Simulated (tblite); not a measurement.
Al$_{2}$Br$_{2}$Cl$_{4}$, singlet, geometry from GFN2-xTB (such geometries of metal compounds can be far from the true shape); IPEA1-xTB in tblite.

Here is a job for tblite.
```
$ tblite run mol.xyz --method ipea1 --charge 0 --spin 0 --json tblite.json --no-restart

# file mol.xyz
8

Al     1.71715213     0.00333849    -0.11548338
Al    -1.68837501    -0.00361759     0.12500865
Br    -0.02291585     1.78139618    -0.45752693
Cl     2.08897660     0.00004350     1.87081272
Cl     2.81622403     0.01114722    -1.80459514
Br    -0.01360795    -1.78373263    -0.45021681
Cl    -1.77749826     0.00983099     2.14378603
Cl    -3.01360150    -0.01850979    -1.39326023
```

### Question
Write the output that tblite gives for this input, abridged.

### Answer

```
xTB calculator
 | screened Coulomb repulsion
 | Coulomb electrostatics
 |  * isotropic Klopman-Ohno-Mataga-Nishimoto electrostatics
 |  * onsite third-order electrostatics
 | DFT-D3(BJ) dispersion correction

halogen bonding energy    0.0000000000000E+00 Eh
repulsion energy          6.9553707077205E-02 Eh
dispersion energy        -7.7889451613309E-03 Eh
number of electrons       4.8000000000000E+01 e
integral cutoff           4.0000000000000E+01 bohr

------------------------------------------------------------
  cycle        total energy    energy error   density error
------------------------------------------------------------
      1     -28.49604486240  -2.8557810E+01   4.8722534E-01
      2     -28.52732011350  -3.1275251E-02   2.7702455E-01
      3     -28.51498364427   1.2336469E-02   8.3792619E-02
      4     -28.53137326462  -1.6389620E-02   1.1815000E-02
      5     -28.53184359078  -4.7032617E-04   1.8629319E-03
      6     -28.53184850691  -4.9161279E-06   1.6373364E-03
      7     -28.53185850289  -9.9959743E-06   4.5092472E-05
      8     -28.53185851139  -8.5071719E-09   3.2124391E-06
------------------------------------------------------------

electronic energy        -2.8593623273310E+01 Eh
total energy             -2.8531858511394E+01 Eh

Post processing:
 | Mayer-Wiberg bond orders

[Info] JSON dump of results written to 'tblite.json'
```
